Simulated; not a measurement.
CH₄FOSb, SMILES `O[CH](F)[SbH2]`. Charge 0, multiplicity 1. Sb: def2 effective core potential. Geometry: relaxed with PBE0-D4/def2-TZVP. It is one conformer, not always the lowest.

```xyz
8

O    -0.448    1.161   -0.718
C     0.626    0.387   -0.389
F     1.497    1.090    0.436
Sb    0.185   -1.493    0.689
H    -1.039    1.231    0.039
H     1.165    0.178   -1.316
H    -0.933   -0.650    1.677
H    -1.052   -1.906   -0.418
```

(1) What is the dipole moment at r2SCAN/def2-TZVPP? (Estimate.)

(2) And with PBE, B3LYP, ωB97M-V? (Best estimate.)

(3) Give the Mulliken charges with r2SCAN, ωB97M-V, PBE in def2-TZVPP. (An estimate is asked.)

Results:

(1) Computed: 1.33 D, with components (-0.78, -1.06, 0.17) D in this frame, pointing from negative to positive charge.

(2) The calculation gave: PBE 1.25 D, B3LYP 1.51 D, ωB97M-V 1.58 D.

(3) The program gave:
```tsv
atom	r2SCAN	ωB97M-V	PBE
O1	-0.30	-0.27	-0.24
C2	0.14	0.07	0.04
F3	-0.22	-0.22	-0.18
Sb4	0.31	0.25	0.28
H5	0.22	0.19	0.20
H6	0.06	0.12	0.10
H7	-0.12	-0.09	-0.11
H8	-0.09	-0.06	-0.08
```

B3LYP here is the variant with VWN-RPA as its local correlation; programs differ in this.

Wall-clock times of runs on this molecule (8 atoms): PBE0-D4/def2-TZVPP single point, 1.9 s; B97M-V/def2-TZVPP single point, 7 s; wB97M-V/def2-TZVPP single point, 8 s; PBE0-D4/def2-TZVP relaxation, 26 s; PBE0-D4/def2-TZVP vibrational analysis, 80 s. They ran on 4 threads (processor not recorded). The program was a development build.
